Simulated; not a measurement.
A set of 12 reactions (redistribution), with CCSD(T)/CBS values in kJ/mol:

```tsv
reaction	ΔE
`O[BH][SnH2][OH]` + `[NH2][InH][Cl]` → `[NH2][InH][SnH2][OH]` + `OBCl`	-59.5
`C[Si]C(C)C` + `CN(C)BS` → `C[Si]N(C)C` + `CC(C)BS`	-18.2
`BN([SiH2][SiH3])C(C)(C)C` + `CO[SiH](Br)O[SiH3]` → `[SiH3]O[SiH](Br)O[SiH3]` + `BN([SiH2]C)C(C)(C)C`	-209.4
`N[SiH2][SiH2]S` + `N=C[CH2][GeH3]` → `N=C[SiH2][SiH2]N` + `S[CH2][GeH3]`	96.9
`[SiH3][CH](Cl)[InH2]` + `CO[SiH3]` → `[SiH3][O][InH2]` + `CC([SiH3])Cl`	-130.1
`[SiH3][SiH2]N[SiH2][SiH3]` + `B[SiH2][SiH3]` → `[SiH3][SiH2][SiH2][SiH3]` + `BN[SiH2][SiH3]`	-119.3
`CN[SiH](F)S` + `[CH3][Al]([F])[F]` → `C[SiH](F)S` + `C[NH][Al]([F])[F]`	-19.4
`O[SiH](Cl)[SiH2][SiH3]` + `F[SiH2]CS` → `O[SiH](Cl)[SiH2]F` + `[SiH3][SiH2]CS`	29.5
`B[Se][GeH3]` + `[SiH3]O[SiH2][GeH3]` → `BO[SiH2][GeH3]` + `[SiH3][Se][GeH3]`	-12.0
`O[SiH](Cl)[SiH2][SiH3]` + `N[Si]F` → `N[SiH](O)[SiH2][SiH3]` + `F[Si]Cl`	24.9
`[Cl][Hf]([Cl])([Cl])[SeH]` + `N[SiH](C=O)CO` → `[OH][Hf]([Cl])([Cl])[SeH]` + `N[SiH](C=O)CCl`	-27.2
`F/C(=N\[SiH3])[SiH2]Cl` + `CB[SiH2]O` → `CB[SiH2][SiH2]Cl` + `O/C(F)=N/[SiH3]`	72.8
```

Gas-phase electronic energies from the program, PBE0-D4/def2-TZVP geometries. CBS: MP2 limit from def2 TZ/QZ plus the TZ coupled-cluster correction, frozen cores. This one scheme is used for every species. Double bonds are as drawn, so ΔE can hold a change between cis and trans. DFT in def2-TZVPP. B3LYP here is the variant with VWN-RPA as its local correlation; programs differ in this. Elements past krypton have def2 core potentials. For Br, Ge, Hf, In, Se, Sn outer-core shells are correlated without core-valence functions, which leaves a few kJ/mol of doubt a bond. Scalar relativity is left out up to krypton. Each species was taken in one conformer, which may not be the lowest. Close contacts that the SMILES don't draw, and that count in the energies: In···Cl 2.92 Å in `[SiH3][CH](Cl)[InH2]`.

Problem. Give the mean, mean absolute and largest difference (level minus CCSD(T)/CBS, kJ/mol) for: r2SCAN-D4, PBE0-D4, B3LYP-D4, ωB97M-V, B2PLYP, PBE, r2SCAN, PBE0, HF/def2-TZVPP, MP2/def2-TZVPP, CCSD/def2-TZVPP, CCSD(T)/def2-TZVPP, HF/def2-QZVPP, CCSD/CBS(def2). (Best estimate.)

Solution. Computed: 
```csv
level,mean,mean absolute,largest
r2SCAN-D4,-1.0,4.7,-20.0
PBE0-D4,-0.8,7.6,-31.2
B3LYP-D4,-0.3,2.9,8.7
ωB97M-V,-0.7,2.2,-6.9
B2PLYP,-0.7,1.9,-3.5
PBE,-1.3,8.8,31.3
r2SCAN,-1.0,4.7,-19.5
PBE0,-0.9,7.4,-29.2
HF/def2-TZVPP,1.3,5.6,-10.1
MP2/def2-TZVPP,-1.1,2.7,-9.6
CCSD/def2-TZVPP,0.3,1.5,-3.8
CCSD(T)/def2-TZVPP,0.0,1.7,-5.1
HF/def2-QZVPP,1.3,6.1,-12.5
CCSD/CBS(def2),0.3,1.2,-2.9
```

The largest T1 diagnostic in the set is 0.015, for `[NH2][InH][SnH2][OH]` (customary mark 0.02).

CCSD(T)/CBS is a level of theory with its own doubt, and the functionals carry their triple-zeta basis error, so these figures describe this set and don't rank the functionals.

Wall times of runs on species here (3 to 24 atoms): PBE0-D4/def2-TZVPP single point (47 runs), 0.86 to 9 s each on 2 to 5 threads, plus one NVIDIA H100 GPU for 8 of the runs; B97M-V/def2-TZVPP single point (37 runs), 2.1 to 14 s each on 2 to 5 threads, plus one NVIDIA H100 GPU for 3 of the runs; PBE0-D4/def2-TZVP relaxation (47 runs), 6 s to 2.7 min each on 2 to 5 threads, plus one NVIDIA H100 GPU for 9 of the runs; PBE0-D4/def2-TZVP vibrational analysis (35 runs), 9.5 s to 4.3 min each on 2 to 4 threads, plus one NVIDIA H100 GPU for one of the runs. They ran on various AMD EPYC, Arm Neoverse and Intel Xeon processors (where recorded). Some hosts and some GPUs were shared, and the program was a development build.
